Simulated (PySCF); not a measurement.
Input for PySCF:
```python
from pyscf import gto, scf, dft

mol = gto.M(
    atom='''
O    -0.000000   -0.000000   -1.247879
Ge    0.000000    0.000000    0.381520
H    -0.000000   -0.000000   -2.225602
''',
    basis='sto-3g',
    charge=1,
    spin=0,
    verbose=4,
)

mf = dft.RKS(mol)
mf.xc = 'scan'
mf.kernel()
```

Q: What does this run give for the nuclear repulsion energy, HOMO-LUMO gap, HOMO energy, Mulliken (on the basis functions themselves) charges in atom order, number of basis functions, total energy?

A: 
```json
{
  "nuclear_repulsion_energy": "93.9657 Eh",
  "HOMO-LUMO gap": "3.67 eV",
  "HOMO energy": "-10.98 eV",
  "Mulliken (on the basis functions themselves) charges in atom order": "O1 -0.33, Ge2 0.96, H3 0.37",
  "number_of_basis_functions": "24",
  "total_energy": "-2127.7874 Eh"
}
```
